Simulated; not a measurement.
Program: an electronic-structure code.

Input file:

```yaml
crystal:
  periodic: [false, false, false]
  atoms:
    - { symbol: Sn, position_ang: [0.083693, -0.060784, 0.049592] }
    - { symbol: H, position_ang: [0.117082, -0.239182, 1.777694] }
    - { symbol: C, position_ang: [2.071285, 0.045499, -0.816399] }
    - { symbol: H, position_ang: [2.580271, -0.928736, -0.685849] }
    - { symbol: H, position_ang: [2.011226, 0.284797, -1.895968] }
    - { symbol: H, position_ang: [2.661802, 0.833789, -0.309672] }
    - { symbol: C, position_ang: [-1.104873, 1.681249, -0.525236] }
    - { symbol: H, position_ang: [-2.122342, 1.606891, -0.094973] }
    - { symbol: H, position_ang: [-0.619129, 2.602244, -0.146478] }
    - { symbol: H, position_ang: [-1.181363, 1.742025, -1.628376] }
    - { symbol: "N", position_ang: [-0.724346, -1.863917, -0.607951] }
    - { symbol: C, position_ang: [-1.893915, -2.383946, 0.068244] }
    - { symbol: H, position_ang: [-1.841828, -2.184806, 1.159624] }
    - { symbol: H, position_ang: [-2.871627, -1.970958, -0.302529] }
    - { symbol: H, position_ang: [-1.958247, -3.492825, -0.056158] }
    - { symbol: C, position_ang: [-0.713979, -2.146356, -2.027442] }
    - { symbol: H, position_ang: [-1.578276, -1.709279, -2.598511] }
    - { symbol: H, position_ang: [0.218637, -1.773262, -2.501807] }
    - { symbol: H, position_ang: [-0.747973, -3.248744, -2.209403] }
basis:
  gaussian: { orbitals: def2-SVP }
hamiltonian:
  xc: pbe
md:
  timestep: 1.0
  n_steps: 25
  ensemble: nve
  temperature: 1000.0
  initial_velocities: maxwell_boltzmann
  seed: 836984
  masses: [{ species: H, mass: 10.0 }]
  dt: 0.5
```

Command:

```bash
$ dft run input.yaml --threads 4 --pin off --max-ram 5120MiB --backend cpu --events-out ev --progress --plain --runs-dir out
```

Question: Does this input run?

Answer: The input was rejected before any iteration.

```
Error: YAML parse error: error: line 35 column 3: unknown field `dt`, expected one of timestep, n_steps, ensemble, temperature, temperature_schedule, friction, pressure, stress_2d, fix_cell, beads, quantum_up_to, nose_hoover, initial_velocities, initial_site_velocities, seed, constraints, density_extrapolation, masses
  --> <input>:35:3
   |
33 |   seed: 836984
34 |   masses: [{ species: H, mass: 10.0 }]
35 |   dt: 0.5
   |   ^ unknown field `dt`, expected one of timestep, n_steps, ensemble, temperature, temperature_schedule, friction, pressure, stress_2d, fix_cell, beads, quantum_up_to, nose_hoover, initial_velocities, initial_site_velocities, seed, constraints, density_extrapolation, masses
```

Time and hardware: the PBE/def2-SVP dynamics run behind this (19 atoms in its input) lasted 0.03 s of wall time on 4 threads of Intel Xeon Platinum 8259CL (Skylake/Cascade Lake). The host was shared, and the program was a development build.
